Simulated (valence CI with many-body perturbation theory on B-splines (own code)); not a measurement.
Energy levels of Mt28+

Calculated by relativistic CI+MBPT: three valence electrons over a frozen Dirac-Fock core [Xe] 4f14 5d10, a basis of 7 s, 7 p, 7 d, 7 f, 4 g, 2 h functions for each j, with the one-electron correlation potential Σ1, the two-electron term Σ2, the three-electron term Σ3, Breit, model QED; selected CI, second order for the rest, scaled by the run's own slope (own B-spline code, finite nucleus).

The last digits are not significant, and no measured levels were compared; by estimate large intervals hold to a few tenths of a per cent, small ones and those within an open d or f shell to about a per cent. Excitations out of the core, of the other parity, are not computed and may begin above about 150 eV (a cautious bound); beyond it only levels of the ground parity were kept, without lifetimes. The start configuration was taken from a lighter ion of the sequence.

Levels 1 to 45 of 184, with energies above the lowest level, (5f5/2^3) J=9/2. "Leading %" is the weight of the configuration and term that name the level; weights of strongly mixed levels are sums over their largest components and can fall short. In the jj column 3d3/2^4 stands for four electrons in 3d with j = 3/2. Lifetimes count E1, E2, E3, M1 and M2 decay at the calculated energies, and are blank where another channel may lead or the interval is too uncertain; long ones can be off by a factor of two.

```
No.  Configuration  Term     J  E (cm⁻¹)  Leading %  Lifetime             Leading jj
  1            5f3   4I°   9/2       0.0         63                   5f5/2^3 (96 %)
  2            5f3   2D°   3/2     24803         41                   5f5/2^3 (96 %)
  3            5f3   4G°   5/2     40428         45    212 ms         5f5/2^3 (93 %)
  4         5f2.6s    4H   7/2     47968         84    732 μs      5f5/2^2 6s (98 %)
  5            5f3   4I°  11/2     49546         88    265 μs   5f5/2^2 5f7/2 (98 %)
  6         5f2.6s    4H   9/2     57023         48    162 μs      5f5/2^2 6s (96 %)
  7         5f2.6s    4F   3/2     63548         76   98.5 μs      5f5/2^2 6s (94 %)
  8            5f3   2G°   9/2     63843         35    397 μs   5f5/2^2 5f7/2 (96 %)
  9         5f2.6s    4F   5/2     70385         47   33.4 μs      5f5/2^2 6s (94 %)
 10            5f3   2K°  13/2     71831         48   4.68 ms   5f5/2^2 5f7/2 (89 %)
 11            5f3   4F°   5/2     72045         65    507 μs   5f5/2^2 5f7/2 (98 %)
 12            5f3   4S°   3/2     72500         39    564 μs   5f5/2^2 5f7/2 (98 %)
 13            5f3   2G°   7/2     74357         52   1.54 ms   5f5/2^2 5f7/2 (99 %)
 14            5f3   4G°   7/2     84200         59    413 μs   5f5/2^2 5f7/2 (95 %)
 15            5f3   2K°  15/2     84880         43   43.7 ms   5f5/2^2 5f7/2 (91 %)
 16            5f3   4D°   5/2     92683         39    362 μs   5f5/2^2 5f7/2 (96 %)
 17            5f3   4D°   1/2     92911         62    364 μs   5f5/2^2 5f7/2 (99 %)
 18            5f3   4D°   3/2     93118         44    518 μs   5f5/2^2 5f7/2 (94 %)
 19            5f3   2H°  11/2     94559         41   1.04 ms   5f5/2^2 5f7/2 (95 %)
 20            5f3   2H°   9/2    101540         32    452 μs   5f5/2^2 5f7/2 (80 %)
 21         5f2.6s    4H  11/2    105830         87    121 μs  5f5/2 5f7/2 6s (98 %)
 22         5f2.6s    4P   1/2    108030         67   79.5 μs      5f5/2^2 6s (91 %)
 23         5f2.6s    4H   9/2    108890         47    113 μs  5f5/2 5f7/2 6s (97 %)
 24         5f2.6s    4F   7/2    111150         84   29.3 μs  5f5/2 5f7/2 6s (99 %)
 25            5f3   4I°  13/2    111660         56    160 μs   5f5/2 5f7/2^2 (90 %)
 26         5f2.6s    2H   9/2    118970         50   8.80 μs  5f5/2 5f7/2 6s (98 %)
 27         5f2.6s    4F   5/2    120080         50   15.1 μs  5f5/2 5f7/2 6s (95 %)
 28         5f.6s2   2F°   5/2    122290         91   35.1 μs      5f5/2 6s^2 (91 %)
 29         5f2.6s    2G   7/2    123640         43   5.41 μs  5f5/2 5f7/2 6s (97 %)
 30            5f3   2H°   9/2    123960         41    108 μs   5f5/2 5f7/2^2 (96 %)
 31            5f3   4F°   7/2    126700         47   65.7 μs   5f5/2 5f7/2^2 (92 %)
 32            5f3   4I°  15/2    127340         52    351 μs   5f5/2 5f7/2^2 (80 %)
 33            5f3   2H°  11/2    128920         69    271 μs   5f5/2 5f7/2^2 (92 %)
 34            5f3   4S°   3/2    131190         36   81.0 μs   5f5/2 5f7/2^2 (96 %)
 35         5f2.6s    4H  13/2    132570         55   49.7 μs  5f5/2 5f7/2 6s (81 %)
 36            5f3   4D°   7/2    135600         59   69.7 μs   5f5/2^2 5f7/2 (56 %)
 37         5f2.6s    4P   3/2    137740         62   12.0 μs  5f5/2 5f7/2 6s (96 %)
 38         5f2.6s    4P   5/2    137780         49   11.4 μs  5f5/2 5f7/2 6s (99 %)
 39            5f3   2D°   5/2    139360         70    102 μs   5f5/2 5f7/2^2 (97 %)
 40            5f3   2H°   9/2    141090         43   55.4 μs   5f5/2 5f7/2^2 (89 %)
 41         5f2.6s    2I  11/2    141350         66   16.6 μs  5f5/2 5f7/2 6s (96 %)
 42            5f3   2P°   1/2    145500         62   67.0 μs   5f5/2 5f7/2^2 (99 %)
 43            5f3   4G°  11/2    146140         39   83.0 μs   5f5/2 5f7/2^2 (95 %)
 44         5f2.6s    2P   3/2    148790         38   2.29 μs  5f5/2 5f7/2 6s (92 %)
 45            5f3   2I°  13/2    149810         87    482 μs   5f5/2 5f7/2^2 (99 %)
```

The ionisation energy to 5f2 3H_4 of the next ion comes out as 737.21 eV. All 184 levels together are meant to be complete up to 1208700 cm⁻¹.

Time and hardware: the calculation behind this needed 81 s (wall time) on one thread of Intel Xeon at 2.3 GHz. The host was shared with other jobs.
